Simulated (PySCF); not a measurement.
Members of one family of related compounds. Computed, not measured: TDDFT wB97X-D/def2-SVPD, vertical, gas phase, core orbitals frozen in the response, def2 core potentials past Kr (PySCF). Geometries: PBE0-D3(BJ)/def2-SVP; one conformer of each isolated species. Triplets are in the Tamm–Dancoff approximation. 'Strongest' means the level of largest summed f among the lowest 10 singlets; it needn't be the same kind of state in each. Atoms past krypton carry core potentials; spin–orbit coupling is left out.

Question: Rank by computed LUMO energy, highest first.
A. `[H][Sn]([NH]C)([NH]C)[NH]C` (SnH(NHMe)3)
B. `[H][Sn]([I])([I])[I]` (SnHI3)
C. `[H][Sn]([N]=C=O)([N]=C=O)[N]=C=O` (SnH(NCO)3)
D. `[H][Sn]([F])([F])[F]` (SnHF3)
E. `[H][Sn]([O]C)([O]C)[O]C` (SnH(OMe)3)
F. `[H][Sn]([CH2]C)([CH2]C)[CH2]C` (SnHEt3)

Answer: F (1.97 eV), A (1.69 eV), E (0.78 eV), C (-0.04 eV), D (-0.75 eV), B (-1.58 eV).

```json
{"SMILES": "[H][Sn]([CH2]C)([CH2]C)[CH2]C", "LUMO (eV)": "1.97", "first f ≥ 0.01 (nm)": "176", "T1 (eV)": "6.59", "strongest (eV)": "7.98", "f (strongest)": "0.29", "gap (eV)": "10.97", "S1 mainly": "H-1/H→L (≥58%)"}
{"SMILES": "[H][Sn]([NH]C)([NH]C)[NH]C", "LUMO (eV)": "1.69", "first f ≥ 0.01 (nm)": "226", "T1 (eV)": "5.04", "strongest (eV)": "5.50", "f (strongest)": "0.09", "gap (eV)": "9.93", "S1 mainly": "H→L (76%) in one of a degenerate set"}
{"SMILES": "[H][Sn]([O]C)([O]C)[O]C", "LUMO (eV)": "0.78", "first f ≥ 0.01 (nm)": "212", "T1 (eV)": "5.37", "strongest (eV)": "6.56", "f (strongest)": "0.11", "gap (eV)": "10.55", "S1 mainly": "H-2→L (89%)"}
{"SMILES": "[H][Sn]([N]=C=O)([N]=C=O)[N]=C=O", "LUMO (eV)": "-0.04", "first f ≥ 0.01 (nm)": "189", "T1 (eV)": "5.96", "strongest (eV)": "7.57", "f (strongest)": "0.08", "gap (eV)": "10.83", "S1 mainly": "H→L (84%)"}
{"SMILES": "[H][Sn]([F])([F])[F]", "LUMO (eV)": "-0.75", "first f ≥ 0.01 (nm)": "159", "T1 (eV)": "6.47", "strongest (eV)": "9.39", "f (strongest)": "0.20", "gap (eV)": "12.38", "S1 mainly": "H-1→L (94%)"}
{"SMILES": "[H][Sn]([I])([I])[I]", "LUMO (eV)": "-1.58", "first f ≥ 0.01 (nm)": "306", "T1 (eV)": "3.49", "strongest (eV)": "4.06", "f (strongest)": "0.06", "gap (eV)": "7.94", "S1 mainly": "H→L (95%)"}
```

H and L stand for HOMO and LUMO. A slash joins orbitals within 0.01 eV of each other, whose weights are summed (≥ marks a lower bound).

- `[H][Sn]([CH2]C)([CH2]C)[CH2]C`: Löwdin shares by element: HOMO (one of a set within 0.03 eV) carbon 49% or more, tin 19% (atoms not listed hold the other 32%); LUMO tin 40%, carbon 14% or more (atoms not listed hold the other 45%).
- `[H][Sn]([NH]C)([NH]C)[NH]C`: Löwdin shares by element: HOMO (one of a set within 0.03 eV) nitrogen 59% or more, carbon 9% or more, tin 5% (atoms not listed hold the other 26%); LUMO tin 34%, hydrogen 23% or more (atoms not listed hold the other 42%).
- `[H][Sn]([O]C)([O]C)[O]C`: Löwdin shares by element: HOMO (one of a set within 0.03 eV) oxygen 67%, carbon 9% or more (atoms not listed hold the other 24%); LUMO tin 26%, oxygen 25% or more, hydrogen 23% or more (atoms not listed hold the other 26%).
- `[H][Sn]([N]=C=O)([N]=C=O)[N]=C=O`: Löwdin shares by element: HOMO nitrogen 51%, oxygen 13% or more (atoms not listed hold the other 36%); LUMO nitrogen 25% or more, tin 23%, hydrogen 16% (atoms not listed hold the other 35%).
- `[H][Sn]([F])([F])[F]`: Löwdin shares by element: HOMO fluorine 39% or more, hydrogen 22%, tin 19% (atoms not listed hold the other 19%); LUMO tin 36%, hydrogen 26%, fluorine 26% or more.
- `[H][Sn]([I])([I])[I]`: Löwdin shares by element: HOMO iodine 100%; LUMO iodine 67%, tin 24%.

Run times: 6 timed runs behind this (TDDFT wB97X-D/def2-SVPD; inputs of 5 to 23 atoms) took 34 s to 4.7 min of wall time each (median 2.2 min), on one thread of various AMD EPYC and Arm Neoverse processors (where recorded). Some hosts were shared with other jobs, which can slow a run.
